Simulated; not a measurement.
The numbers below are computed, except where a source is named.
Exchange energies: the exact (Fock) value of the Kohn-Sham orbitals and density-functional approximations, as 100 (|E| - |E exact|)/|E exact|, negative where the magnitude is too small. Species: Zn [Ar] 3d10 4s2; Li [He] 2s1; Rf4+ [Rn] 5f14. Level of theory: non-relativistic Kohn-Sham, LDA (Slater exchange, Perdew-Wang correlation), spin-polarised, spherical densities, point nucleus (a radial shooting solver on a logarithmic mesh with Libxc functionals). Every spin shell is full or empty, so the densities are truly spherical. Functionals are evaluated on that one density, not self-consistently.

| functional | Zn | Li | Rf4+ |
|---|---|---|---|
| exact (hartree) | -69.3717 | -1.75072 | -527.015 |
| LDA | -5.59 | -13.50 | -3.35 |
| PW86 | +0.57 | +0.69 | -0.46 |
| OPTX | +1.06 | +0.06 | +2.22 |
| AM05 | -5.07 | -10.46 | -3.20 |
| SOGGA | -2.32 | -5.71 | -1.60 |
| G96 | +0.69 | +0.04 | +0.50 |
| APBE | +0.89 | +0.50 | +0.21 |
| TPSS | +0.36 | +0.47 | -0.47 |
| revTPSS | -0.38 | +0.35 | -0.86 |
| SCAN | +0.52 | +0.15 | 0.00 |
| r2SCAN | +0.27 | +0.13 | -0.23 |
| MS2 | -0.02 | +0.62 | -0.67 |
| TASK | -2.41 | -0.75 | -1.61 |
| MVS | +0.25 | +0.11 | +0.04 |

Timing: 3 timed runs behind this needed 0.13 to 0.51 s of wall time each, on one thread (processor not recorded).
